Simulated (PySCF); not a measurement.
The geometry has D3d symmetry (within 0.05 Å) and had no frequency check at the DFT level, so a distortion to lower symmetry isn't ruled out.

Z-matrix (Å, degrees):
```
Si
H 1 1.5057
Si 1 2.2436 2 116.68
H 3 1.5058 1 116.62 2 34.93
Si 3 2.2436 4 116.62 1 -143.46
H 5 1.5057 3 116.68 4 -34.92
Si 5 2.2436 6 116.68 3 144.02
H 7 1.5058 5 116.62 6 34.92
Si 7 2.2436 8 116.62 5 -143.47
H 9 1.5057 7 116.68 8 -34.94
Si 9 2.2436 10 116.68 7 144.01
H 11 1.5058 9 116.62 10 34.94
```
Charge 0, multiplicity 1.

Task: What total energy, HOMO and dipole moment does PBE0-D3(BJ)/def2-SVP // PBE-D3(BJ)/def2-SVP in PySCF 2.14.0 give?

Result: 
- total energy: -1739.2297 Ha
- HOMO: -6.06 eV
- dipole moment: 0.01 D (zero in exact D3d symmetry; the residue comes from the geometry's slight departure from it)
